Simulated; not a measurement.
Reactions of `C[Si](F)(F)Cl`.

Isolated molecules relaxed with PBE0-D4/def2-TZVP; ΔE leaves out vibrations. CBS: MP2 limit from def2 TZ/QZ plus the TZ coupled-cluster correction, frozen cores. This one scheme is used for every species. DFT in def2-TZVPP. No spin–orbit coupling; open shells (•) take unrestricted orbitals. def2 core potentials past Kr. For I outer-core shells are correlated without core-valence functions, which leaves a few kJ/mol of doubt a bond. Each species was taken in one conformer, which may not be the lowest.

```
                                            reaction  CCSD(T)/CBS(def2) (kJ/mol)
          `C[Si](F)(F)Cl` → `[CH3]`• + `F[Si](F)Cl`•                         436
      `C[Si](F)(F)Cl` + HCl → `F[Si](F)(Cl)Cl` + CH₄                         -80
    `C[Si](F)(F)Cl` + `NBS` → `CNBS` + `F[SiH](F)Cl`                          92
`C[Si](F)(F)Cl` + `N=C=O` → `C[Si](F)(F)N=C=O` + HCl                           ?
       `C[Si](F)(F)Cl` + H₂O → `C[Si](O)(F)Cl` + H–F                          36
         `C[Si](F)(F)Cl` + HI → `C[Si](F)(F)I` + HCl                           ?
     `C[Si](F)(F)Cl` + `BO` → `OB[Si](F)(F)Cl` + CH₄                          34
```

(1) Fill in the missing values. (An estimate is asked.)

Largest T1 diagnostic: 0.018, for `N=C=O`.

Results:

(1) The program gave: `C[Si](F)(F)Cl` + `N=C=O` → `C[Si](F)(F)N=C=O` + HCl: -2.7 kJ/mol; `C[Si](F)(F)Cl` + HI → `C[Si](F)(F)I` + HCl: +20.1 kJ/mol.

Wall times of runs on species here (2 to 10 atoms): PBE0-D4/def2-TZVPP single point (18 runs), 0.15 to 5.5 s each on 2 to 4 threads; PBE0-D4/def2-TZVP vibrational analysis (18 runs), 0.8 s to 3.6 min each on 2 to 4 threads, plus one NVIDIA H100 GPU for one of the runs. They ran on various AMD EPYC, Arm Neoverse and Intel Xeon processors (where recorded). Some hosts and some GPUs were shared, and the program was a development build.
